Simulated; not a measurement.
An input meant for Au(CO)Me (C2H3AuO) (charge 0, singlet; atoms displaced at random, 0.08 Å in each coordinate).

```yaml
crystal:
  periodic: [false, false, false]
  atoms:
    - {symbol: Au, position_ang: [-0.107028, 0.038173, 0.507872]}
    - {symbol: C, position_ang: [-0.026748, -0.065750, 2.547613]}
    - {symbol: O, position_ang: [0.032531, 0.144808, 3.647653]}
    - {symbol: C, position_ang: [-0.071936, 0.003449, -1.508562]}
    - {symbol: H, position_ang: [-1.078352, -0.173131, -1.778573]}
    - {symbol: H, position_ang: [0.435251, -0.875391, -1.967776]}
    - {symbol: H, position_ang: [0.598542, 0.790753, -1.727399]}
basis:
  gaussian: {orbitals: def2-TZVP, final_grid: {core_spheres: 1, valence_spheres: 1, degree: 1}}
hamiltonian: {xc: {name: wB97M-V}}
```

```sh
$ dft run in.yaml --threads 4 --pin off --events-out ev --progress --plain --max-ram 3916MiB
```

Output, abridged:

```
Functional definition: wB97M-V
1004 factors; their error is unknown
248 factors; integrals over basis functions are off by at most 1.6e-5 eV
mean field evaluation 1: about -7855.8125 eV, gradient 5.2e1 eV
mean field evaluation 2: about -7853.7144 eV, gradient 6.6e1 eV
mean field evaluation 4: about -7861.1515 eV, gradient 3.5e0 eV
mean field evaluation 8: about -7906.5407 eV, gradient 2.0e2 eV
mean field evaluation 16: about -8005.2428 eV, gradient 1.1e1 eV
a density is far from that of the atoms, so the factors are made again for it
1369 factors; integrals over basis functions are off by at most 1.3e-4 eV
252 factors; integrals over basis functions are off by at most 1.4e-5 eV
mean field evaluation 32: about -7973.8773 eV, gradient 5.6e1 eV
mean field -8027.18913238 eV, -294.9937595906 hartree, gradient 2.2e-5 eV, S^2 0.000000; 0 other end points of the search recorded, 0 dependent functions left out
reference -8027.18922856 eV, -294.9937631254 hartree; 21, 21 occupied and 130, 130 virtual orbitals, 1369 factors
Total energy: -8027.18922856 eV, -294.9937631254 hartree
```

Q: Something in this input is off. What?

A: The integration grid is far too coarse. The calculation finished and met its thresholds. The result belongs to that input, not to the species as meant.

The run behind this (7 atoms in its input) needed 37 s of wall time on 4 threads of Arm Neoverse V2. The host was shared with other jobs. The program was a development build.
